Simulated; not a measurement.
`C[C](=O)[GaH2]` + CH₃SH → `C[S][GaH2]` + `CC=O`  (ligand exchange at a Ga–C bond)

Program: an electronic-structure code. Geometries: PBE0-D4/def2-TZVP. ΔE: electronic, gas phase. CCSD(T)/CBS is the MP2 limit (def2-TZVPP, def2-QZVPP) plus CCSD(T) − MP2 in def2-TZVPP, frozen cores. This one scheme is used for every species. DFT in def2-TZVPP. B3LYP here is the variant with VWN-RPA as its local correlation; programs differ in this. For Ga outer-core shells are correlated without core-valence functions, which leaves a few kJ/mol of doubt a bond. Scalar relativity is left out up to krypton.

| species | B3LYP energy (Eh) |
| --- | --- |
| `C[C](=O)[GaH2]` | -2079.38222 |
| CH₃SH | -438.75246 |
| `C[S][GaH2]` | -2364.27902 |
| `CC=O` | -153.90004 |

Q: Work out ΔE.

A: ΔE = (-2364.27902) + (-153.90004) − (-2079.38222) − (-438.75246) = -0.04438 Eh = -116.5 kJ/mol. CCSD(T)/CBS gives -119.1 kJ/mol.

Largest T1 diagnostic among the species: 0.017.

From r2SCAN to r2SCAN0 (25 % exact exchange), in def2-TZVPP and without D4, ΔE moves by −5.6 kJ/mol. In def2-TZVPP, CCSD(T) changes the Hartree–Fock value by +12.7 kJ/mol (the triples alone add +1.4 kJ/mol) and MP2 changes it by +7.9 kJ/mol.

Wall times of runs on species here (6 to 9 atoms): PBE0-D4/def2-TZVPP single point (4 runs), 0.35 to 5.5 s each; PBE0-D4/def2-TZVP relaxation (4 runs), 2.7 s to 1.7 min each. They ran on 2 to 4 threads of various Arm Neoverse and Intel Xeon processors (where recorded). Some hosts were shared, and the program was a development build.
